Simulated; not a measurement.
The numbers below are computed, except where a source is named.
Po IV, 81 electrons, occupied as [Hg] 7s1 (not the ground configuration).

Code: a radial shooting solver on a logarithmic mesh with Libxc functionals. Model: Dirac Kohn-Sham, LDA (Slater exchange, Perdew-Wang correlation), spin-unpolarised, spherical densities, finite nucleus; Fermi nuclear charge, rms radius 5.5628 fm.

Energy parts (eV):
| part | energy |
|---|---|
| total | -604804.04 |
| kinetic | 709458.15 |
| electron-nucleus | -1532782.51 |
| Hartree | 229243.04 |
| exchange-correlation | -10722.71 |

Orbitals (lengths in bohr, moments of r in powers of bohr):
| orbital | occ. | eigenvalue (eV) | <r> | <r^2> |
|---|---|---|---|---|
| 1s1/2 | 2 | -92997.28 | 0.01555 | 0.0003362 |
| 2s1/2 | 2 | -16799.63 | 0.06472 | 0.005025 |
| 2p1/2 | 2 | -16163.32 | 0.05293 | 0.003519 |
| 2p3/2 | 4 | -13709.77 | 0.06210 | 0.004697 |
| 3s1/2 | 2 | -4101.867 | 0.1683 | 0.03254 |
| 3p1/2 | 2 | -3811.182 | 0.1588 | 0.02947 |
| 3p3/2 | 4 | -3260.064 | 0.1755 | 0.03576 |
| 3d3/2 | 4 | -2780.088 | 0.1521 | 0.02717 |
| 3d5/2 | 6 | -2663.593 | 0.1572 | 0.02886 |
| 4s1/2 | 2 | -978.7392 | 0.3702 | 0.1549 |
| 4p1/2 | 2 | -851.4010 | 0.3705 | 0.1564 |
| 4p3/2 | 4 | -714.4060 | 0.4056 | 0.1870 |
| 4d3/2 | 4 | -506.3130 | 0.4081 | 0.1923 |
| 4d5/2 | 6 | -480.7396 | 0.4192 | 0.2027 |
| 4f5/2 | 6 | -209.7691 | 0.4261 | 0.2161 |
| 4f7/2 | 8 | -203.7842 | 0.4321 | 0.2222 |
| 5s1/2 | 2 | -204.7586 | 0.8092 | 0.7334 |
| 5p1/2 | 2 | -159.6623 | 0.8577 | 0.8284 |
| 5p3/2 | 4 | -132.2079 | 0.9452 | 1.006 |
| 5d3/2 | 4 | -68.2907 | 1.139 | 1.486 |
| 5d5/2 | 6 | -64.7505 | 1.175 | 1.584 |
| 6s1/2 | 2 | -47.1806 | 1.900 | 4.025 |
| 7s1/2 | 1 | -18.7752 | 3.994 | 17.66 |

The highest occupied level is 7s1/2 at -18.775 eV. Summed over all electrons, <r^2> = 55.32 bohr^2, which gives a Langevin (diamagnetic) susceptibility term of -43.8 x 10^-6 cm^3/mol. The electron density at the nucleus is 3.203e+06 e/bohr^3.

Run time: the run behind this took 0.16 s (wall time) on one thread (processor not recorded).
